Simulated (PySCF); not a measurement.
## Trend along the sixth-period p block: MF molecules

MP2 with double-zeta basis sets in PySCF, for the lowest determinant that a PBE0 search found; no spin–orbit coupling. De refers to high-spin ground-configuration atoms.

| M | basis | reference, frozen orbitals | state (unpaired electrons) | Re (Å) | ωe (cm⁻¹) | De (eV) |
| --- | --- | --- | --- | --- | --- | --- |
| Tl | def2-SVP | RHF, 5 | singlet (closed shell) | 2.089 | 524 | 4.84 |
| Pb | def2-SVP | UHF, 5 | doublet (π ↑) | 2.062 | 559 | 4.16 |
| Bi | def2-SVP | UHF, 5 | triplet (π ↑↑) | 2.048 | 576 | 3.25 |
| At | def2-SVP | RHF, 5 | singlet (closed shell) | 2.046 | 583 | 2.37 |

The shortest bond is that of AtF (2.046 Å), the longest that of TlF (2.089 Å). TlF is bound most strongly (4.84 eV) and AtF least (2.37 eV).

The state changes along the series, so neighbouring rows are not always alike in their bonding.

Correlated steps freeze 5 core orbitals. Correlated levels converge slowly with the basis: in double zeta they bind strong bonds too weakly, by up to about 1 eV, and carry superposition errors of some tenths. These are scalar-relativistic numbers at best; spin–orbit coupling would shift them, the dissociation energy most. Where the molecule has an RHF reference, its open-shell atoms are computed with UHF. States were picked by a PBE0 search and need not be the measured ground states.
